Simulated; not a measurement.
`C#[C][Zr]([C]#C)([C]#C)[C]#C` + H₂O → `C#[C][Zr]([OH])([C]#C)[C]#C` + acetylene at 400 K and 1 bar (formal hydrolysis of a Zr–C bond).

Computed with an electronic-structure code on PBE0-D4/def2-TZVP structures; ΔE is electronic, products minus reactants. CCSD(T)/CBS adds triple-zeta CCSD(T) − MP2 to the extrapolated MP2 energy (def2 sets, frozen cores). This one scheme is used for every species. def2 core potentials past Kr. For Zr outer-core shells are correlated without core-valence functions, which leaves a few kJ/mol of doubt a bond. Each species was taken in one conformer, which may not be the lowest.

```
                       species  CCSD(T)/CBS energy (Eh)  H − E (kJ/mol)  S (J/(mol·K))
`C#[C][Zr]([C]#C)([C]#C)[C]#C`               -353.58778           246.6          532.8
                           H₂O                -76.37941            69.8          198.6
 `C#[C][Zr]([OH])([C]#C)[C]#C`               -352.78480           228.5          516.8
                         `C#C`                -77.22717            85.5          213.8
```

H − E and S are ideal-gas, rigid-rotor, harmonic terms from PBE0-D4/def2-TZVP, for one conformer and one mirror image of each species. 1 Eh = 2625.50 kJ/mol, R = 8.31446 J/(mol·K).

**Question.** By hand: ΔE, ΔH, ΔS and ΔG.

**Answer.** ΔE = (-352.78480) + (-77.22717) − (-353.58778) − (-76.37941) = -0.04478 Eh = -117.6 kJ/mol. Δ(H − E) = 228.5 + 85.5 − 246.6 − 69.8 = -2.4, so ΔH = -120.0 kJ/mol. ΔS = 516.8 + 213.8 − 532.8 − 198.6 = -0.8 J/(mol·K). ΔG = -120.0 − 400 × (-0.8)/1000 = -119.7 kJ/mol.

**Question.** By hand: the equilibrium constant, and the temperature at which ΔG would vanish if ΔH and ΔS stayed fixed.

**Answer.** log₁₀ K = −ΔG/(RT ln 10) = 15.6. ΔG = 0 at ΔH/ΔS = 150000 K, far beyond where these terms or the molecules hold.

The number of gas molecules stays the same, so ΔS is small and ΔH decides. A doubt of 5 kJ/mol in ΔE shifts log₁₀ K by 0.7 here. Other conformers and mirror images would add mixing entropy, several J/(mol·K) or more a flexible species. Modes under 60 cm⁻¹, often nearly free rotors, make the harmonic entropy too high. These are equilibria of isolated gas molecules and say nothing of rates. Largest T1 diagnostic: 0.017 (customary marks: 0.02 for closed shells, 0.045 for open ones).

Wall times of runs on species here (3 to 13 atoms): PBE0-D4/def2-TZVP relaxation (4 runs), 0.8 to 29 s each on 2 threads, plus one NVIDIA H100 GPU for 2 of the runs; PBE0-D4/def2-TZVP vibrational analysis (4 runs), 0.8 s to 3 min each on 2 threads, plus one NVIDIA H100 GPU for 2 of the runs. The processor was AMD EPYC 7R13 (where recorded). Some hosts and some GPUs were shared, so the times are rough. The program was a development build.
